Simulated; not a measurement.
The gradient vanishes at this geometry of H3S2Si (charge +1) (point group Cs).

```xyz
6

Si     1.0825     0.0206    -0.0673
S     -1.1910    -0.5243     0.3508
S      2.3629    -1.2621     0.5750
H      0.9972     1.3225    -0.7817
H     -1.6702    -0.2533    -0.8990
H     -1.5813     0.6966     0.8221
```
Charge +1, spin multiplicity 1.

Is this stationary point a minimum or a saddle point for PBE/def2-TZVP, restricted? Give the evidence from the Hessian.

First-order saddle, 95i cm⁻¹. Vibrational wavenumbers (cm⁻¹): 95i, 140, 306, 392, 571, 593, 705, 774, 1135, 2198, 2542, 2553. The lowest imaginary mode moves mainly H6, H5. Stepping along it and relaxing lowers the energy by 1.64 kcal/mol: the bonds are kept (that point against this one: another conformation, H–S–Si–S torsions 29/124° against 133°), and the point group is then C1 (minimum). Another start of this set ends 23.2 kcal/mol lower than the final point ([H]/[S+]=[SiH]\S; C2v).
